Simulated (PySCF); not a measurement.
Compound: C2H7GeNS2.
Atom-mapped SMILES: `[NH2:1][GeH:2]1[S:3][CH2:4][CH2:5][S:6]1` (hydrogens: H7, H8 on N1; H9 on Ge2; H10, H11 on C4; H12, H13 on C5)

The closed-shell ground state was solved at several levels (PySCF, density fitting, gas phase). Geometry: PBE0-D3(BJ)/def2-SVP, one conformer, isolated molecule. Relativistic effects, spin–orbit coupling among them, are left out although an element past zinc is present.

```csv
level,basis functions,HOMO (eV),LUMO (eV),gap (eV),dipole (D)
PBE0/pcSseg-1,175,-6.87,-0.10,6.77,1.34
B3LYP/pcSseg-2,355,-6.62,-0.55,6.07,1.34
```

What might CAM-B3LYP/def2-SVPD (208 basis functions) give for the same quantities?

HOMO -8.20 eV, LUMO 0.53 eV, gap 8.73 eV, dipole 1.31 D.

Over all these levels, which gives the widest orbital gap and which the narrowest?

CAM-B3LYP/def2-SVPD (range-separated hybrid) has the widest, 8.73 eV, and B3LYP/pcSseg-2 (global hybrid, 20 % exact exchange) the narrowest, 6.07 eV. Functional and basis both differ between the two, so the spread mixes both effects.

How far do the dipole and the HOMO energy spread over the levels?

The dipole runs from 1.31 to 1.34 D (mean 1.33 D) and the HOMO from -8.20 to -6.62 eV.

Wall time of the runs with 13 atoms in the input: PBE0/pcSseg-1 NMR shielding, 36 s; TDDFT CAM-B3LYP/def2-SVPD, 45 s; B3LYP/pcSseg-2 NMR shielding, 1.9 min. They ran on one thread (processor not recorded). The times give a sense of scale, and aren't a controlled comparison.
